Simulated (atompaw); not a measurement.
# How hard is this Ru (Z = 44) PAW (atompaw) potential?

Ru, PAW, made with atompaw 4.2.0.5 (PBE, scalar-relativistic). Core [Ar] 3d10, reference 4s2 4p6 4d7 5s0.5 5p0 (charge +0.5). Waves: 4s (bound): rc 1.75 bohr; 5s (bound): rc 1.40 bohr; 4p (bound): rc 1.70 bohr; 5p (bound, empty): rc 2.25 bohr; 4d (bound): rc 2.25 bohr; 4d channel at 0.05 Ry: rc 2.25 bohr. Local part: troulliermartins scheme with l = 3 at 1 Ry, radius 1.55 bohr. Core correction: smooth core density matched at 1.50 bohr. Augmentation charge: sinc compensation charge, radius 1.80 bohr; PAW radius 2.25 bohr; waves and projectors: custom polynom gramschmidtortho.

The pseudo-atom Hamiltonian at the reference potential is diagonalised in spherical Bessel functions j_l(qr) that vanish at 20 bohr, with q² up to the cutoff. All-electron valence levels (Ry): 4s -5.8728, 5s -0.5334, 4p -3.6725, 5p -0.2481, 4d -0.6409.

Problem. How do the lowest levels (Ry) of each channel move with the cutoff, and are there ghosts?

Solution.

```json
{"cutoff (Ry)": "8", "s #1": "-14.2024", "s #2": "-3.8079", "s #3": "-0.1982", "s #4": "-0.0268", "p #1": "-0.4985", "p #2": "-0.1302", "p #3": "-0.0113", "d #1": "-0.3159", "f #1": "0.0320", "Σ f·Δε (mRy)": "25616.4"}
{"cutoff (Ry)": "12", "s #1": "-29.7566", "s #2": "-5.7827", "s #3": "-0.4421", "s #4": "-0.0815", "p #1": "-2.9252", "p #2": "-0.2469", "p #3": "-0.0372", "d #1": "-0.5892", "f #1": "0.0320", "Σ f·Δε (mRy)": "5071.7"}
{"cutoff (Ry)": "18", "s #1": "-30.6822", "s #2": "-5.8680", "s #3": "-0.5326", "s #4": "-0.0941", "p #1": "-3.6246", "p #2": "-0.2480", "p #3": "-0.0374", "d #1": "-0.6393", "f #1": "0.0320", "Σ f·Δε (mRy)": "308.4"}
{"cutoff (Ry)": "25", "s #1": "-31.7596", "s #2": "-5.8705", "s #3": "-0.5331", "s #4": "-0.0941", "p #1": "-3.6705", "p #2": "-0.2481", "p #3": "-0.0375", "d #1": "-0.6397", "f #1": "0.0320", "Σ f·Δε (mRy)": "25.3"}
{"cutoff (Ry)": "30", "s #1": "-32.8661", "s #2": "-5.8721", "s #3": "-0.5332", "s #4": "-0.0942", "p #1": "-3.6709", "p #2": "-0.2481", "p #3": "-0.0375", "d #1": "-0.6405", "f #1": "0.0320", "Σ f·Δε (mRy)": "13.9"}
{"cutoff (Ry)": "40", "s #1": "-34.9088", "s #2": "-5.8727", "s #3": "-0.5334", "s #4": "-0.0942", "p #1": "-3.6718", "p #2": "-0.2481", "p #3": "-0.0375", "d #1": "-0.6408", "f #1": "0.0320", "Σ f·Δε (mRy)": "4.9"}
{"cutoff (Ry)": "50", "s #1": "-35.8975", "s #2": "-5.8727", "s #3": "-0.5334", "s #4": "-0.0942", "p #1": "-3.6724", "p #2": "-0.2481", "p #3": "-0.0375", "d #1": "-0.6409", "f #1": "0.0320", "Σ f·Δε (mRy)": "0.9"}
{"cutoff (Ry)": "60", "s #1": "-36.1889", "s #2": "-5.8728", "s #3": "-0.5334", "s #4": "-0.0942", "p #1": "-3.6724", "p #2": "-0.2481", "p #3": "-0.0375", "d #1": "-0.6409", "f #1": "0.0320", "Σ f·Δε (mRy)": "0.6"}
{"cutoff (Ry)": "400", "s #1": "-36.2539", "s #2": "-5.8728", "s #3": "-0.5334", "s #4": "-0.0942", "p #1": "-3.6725", "p #2": "-0.2481", "p #3": "-0.0375", "d #1": "-0.6409", "f #1": "0.0320", "Σ f·Δε (mRy)": "0.0"}
```

Result: ghost state, extra bound levels that the all-electron valence spectrum of the same l lacks: s at -493.3 eV (a true bound ghost makes a file unfit for plane-wave use); 10 mRy is reached at 35 Ry and 1 mRy at 50 Ry.

Timing: the atompaw run behind this took 3.5 s of wall time on one thread (processor not recorded).
